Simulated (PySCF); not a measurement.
Orbital gap (eV) of eight compounds of closed-shell metals: PBE beside ωB97X, computed with PySCF for isolated molecules in the bases named; differences from unrounded values. The eight are the first of their class met in an unordered collection, after screening for sound electronic states; none was chosen by its value. Each molecule has one DFT geometry for both levels.

```
molecule                                                                                                                                         basis  ωB97X
-------------------------------------------------------------------------------------------------------------------------------------------  ---------  -----
Al(All)(H)(OMe) (C4H9AlO), SMILES C=C[CH2][AlH][O]C                                                                                          def2-TZVP  10.46
C3H7BeBr, SMILES [CH](C)([Be][Br])C                                                                                                          def2-TZVP  11.55
Ga(Cl)3(OH2) (Cl3GaH2O), SMILES O.[Cl][Ga]([Cl])[Cl] (of its parts, which are bonded in the computed structure), neutral, multiplicity 1     def2-TZVP  12.23
Mg(Et)(SH) (C2H6MgS), SMILES C[CH2][Mg][SH]                                                                                                  def2-TZVP   9.66
Al(H)2(Cl)(MeCN) (C₂H₅AlClN), SMILES C(#N)C.[Cl][AlH2] (of its parts, which are bonded in the computed structure), neutral, multiplicity 1   def2-TZVP  10.77
Be(OSiH3)2 (BeH₆O₂Si₂), SMILES [O]([SiH3])[Be][O][SiH3]                                                                                      def2-TZVP  12.17
AlGeH5O3, SMILES [OH][Al]([OH])[O][GeH3]                                                                                                     def2-TZVP  12.33
Ga(F)(Cl)2(SH2) (Cl2FGaH2S), SMILES S.[Cl][Ga]([Cl])[F] (of its parts, which are bonded in the computed structure), neutral, multiplicity 1  def2-TZVP  12.43
```

**Question.** Estimate the PBE values and say how PBE differs from ωB97X over the set. (Estimate from the structure and the level; the computed values follow.)

**Answer.** 
```
molecule                                                                                                                                      PBE  difference
-------------------------------------------------------------------------------------------------------------------------------------------  ----  ----------
Al(All)(H)(OMe) (C4H9AlO), SMILES C=C[CH2][AlH][O]C                                                                                          4.34       -6.12
C3H7BeBr, SMILES [CH](C)([Be][Br])C                                                                                                          5.38       -6.17
Ga(Cl)3(OH2) (Cl3GaH2O), SMILES O.[Cl][Ga]([Cl])[Cl] (of its parts, which are bonded in the computed structure), neutral, multiplicity 1     5.29       -6.94
Mg(Et)(SH) (C2H6MgS), SMILES C[CH2][Mg][SH]                                                                                                  3.91       -5.75
Al(H)2(Cl)(MeCN) (C₂H₅AlClN), SMILES C(#N)C.[Cl][AlH2] (of its parts, which are bonded in the computed structure), neutral, multiplicity 1   3.79       -6.98
Be(OSiH3)2 (BeH₆O₂Si₂), SMILES [O]([SiH3])[Be][O][SiH3]                                                                                      5.88       -6.29
AlGeH5O3, SMILES [OH][Al]([OH])[O][GeH3]                                                                                                     5.54       -6.79
Ga(F)(Cl)2(SH2) (Cl2FGaH2S), SMILES S.[Cl][Ga]([Cl])[F] (of its parts, which are bonded in the computed structure), neutral, multiplicity 1  5.46       -6.97
```
PBE lies below ωB97X in 8 and above it in 0 of the eight; the mean signed difference is -6.50 and the largest -6.98 eV.
